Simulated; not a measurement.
# A correction line for r2SCAN-D4/def2-TZVPP: vertical ionisation energy

The vertical ionisation energy (cation less neutral) in eV of 8 molecular compounds of W: x at r2SCAN-D4/def2-TZVPP, y at CCSD(T)/def2-TZVPP. Shapes, held fixed at every level: PBE0-D4/def2-TZVP. Flexible molecules stand in one conformer, not always the lowest. Programs: an electronic-structure code.

```
                                        molecule  x (eV)  y (eV)
  CH6O4SW (SMILES C[O][W]([OH])([OH])([OH])=[S])    9.16    9.44
                                         W(OH)4S    9.48       ?
                                       W(OH)4Cl2   10.12   10.48
                                       W(OH)3Cl3   10.25   10.63
CH3Cl3O2W (SMILES C[O][W](=[O])([Cl])([Cl])[Cl])   10.26   10.75
                                        W(OH)Cl5   10.38   10.92
                                       W(OH)4ClF   10.43   10.73
                                      W(OH)3ClF2   10.90   11.08
```

Fit y = c + s·x to the known rows and predict y for W(OH)4S.


1. Means of the 7 rows: x = 10.2143, y = 10.576.
2. Σ(Δx)² = 1.668, Σ(Δx·Δy) = 1.6524, so the slope is 1.6524/1.668 = 0.99065.
3. Intercept: 10.576 − (0.99065) × 10.2143 = 0.457. The largest residual of the fit is 0.18.
4. W(OH)4S: 0.457 + 0.99065 × 9.48 = 9.85 eV.

CCSD(T)/def2-TZVPP gives 9.75 eV, so the prediction is off by +0.10 eV, within the largest residual. Uncorrected, r2SCAN-D4/def2-TZVPP misses W(OH)4S by -0.27 eV, and the other rows by 0.36 on average. The line overshoots: the miss goes from -0.27 to +0.10. Left out in turn, the other rows are missed by 0.18 eV on average, so much of the error is systematic among these molecules. Cations run unrestricted. For atoms past krypton def2 sets carry core potentials with scalar relativity. Outer-core shells of W are correlated, in sets that cover them unevenly.

Wall times with 8 to 13 atoms in the input: r2SCAN-D4/def2-TZVPP single point (8 runs), 4 to 18 s each on 2 to 3 threads, plus one NVIDIA H100 GPU for 6 of the runs; CCSD(T)/def2-TZVPP single point (8 runs), 10 to 30 s each on one NVIDIA H100 GPU, with 2 to 3 threads. They ran on 2 to 3 threads of AMD EPYC 7R13 (where recorded), plus one NVIDIA H100 GPU for 14 of the runs. The times give a sense of scale, and aren't a controlled comparison. Some hosts and some GPUs were shared with other jobs. The program was a development build.
